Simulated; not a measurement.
The gradient vanishes at this geometry of trans-hydroxymethylene (H–C–O–H), a higher-energy isomer of formaldehyde, CH2O.

```xyz
4

C      0.5106     0.0641    -0.4294
O     -0.5316    -0.0580     0.3400
H      1.3527     0.0529     0.2952
H     -1.3316    -0.0590    -0.2059
```
Charge 0, spin multiplicity 1.

Q: Is this stationary point a minimum or a saddle point for CAM-B3LYP/def2-TZVP, unrestricted as run? Give the evidence from the Hessian.

A: Minimum. Modes (cm⁻¹): 1100, 1223, 1369, 1509, 2896, 3727. No other multiplicity that converged ends lower. At this point <S²> = 0.00.
